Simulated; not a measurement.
Values are calculated unless marked as measured or tabulated.
Og I, configuration [Rn] 5f14 6d10 7s2 7p6 (a chosen configuration; the ground configuration is not known).

Code: a radial shooting solver on a logarithmic mesh with Libxc functionals. Model: scalar-relativistic Kohn-Sham, PBE, spin-polarised, spherical densities, point nucleus; hard spherical wall at 20 bohr.

Energy parts (eV):
part                       energy
total                 -1482830.78
kinetic                2154866.24
electron-nucleus      -4129891.01
Hartree                 512916.57
exchange-correlation    -20722.58

Orbitals (lengths in bohr, moments of r in powers of bohr; r(90%) holds 90 % of the orbital's charge):
| orbital | occ. | eigenvalue (eV) | r(90%) |
|---|---|---|---|
| 1s | 2 | -226065.4 | 0.0168 |
| 2s | 2 | -47420.77 | 0.0583 |
| 2p | 6 | -33519.80 | 0.0640 |
| 3s | 2 | -12869.68 | 0.143 |
| 3p | 6 | -9202.252 | 0.164 |
| 3d | 10 | -7335.944 | 0.157 |
| 4s | 2 | -3790.921 | 0.295 |
| 4p | 6 | -2612.940 | 0.344 |
| 4d | 10 | -1904.936 | 0.363 |
| 4f | 14 | -1278.036 | 0.353 |
| 5s | 2 | -1050.638 | 0.567 |
| 5p | 6 | -654.7420 | 0.675 |
| 5d | 10 | -391.2310 | 0.768 |
| 6s | 2 | -226.4511 | 1.11 |
| 5f | 14 | -154.4991 | 0.909 |
| 6p | 6 | -111.7274 | 1.41 |
| 6d | 10 | -35.9508 | 1.89 |
| 7s | 2 | -28.6261 | 2.52 |
| 7p | 6 | -7.0893 | 4.00 |

The highest occupied level is 7p at -7.089 eV. The pressure on the wall is 6.15e-10 GPa. The density falls to 0.001 e/bohr^3 at r = 4.78 bohr. Summed over all electrons, <r^2> = 97.66 bohr^2, which gives a Langevin (diamagnetic) susceptibility term of -77.3 x 10^-6 cm^3/mol.

The calculation behind this took 0.63 s of wall time on one thread (processor not recorded).
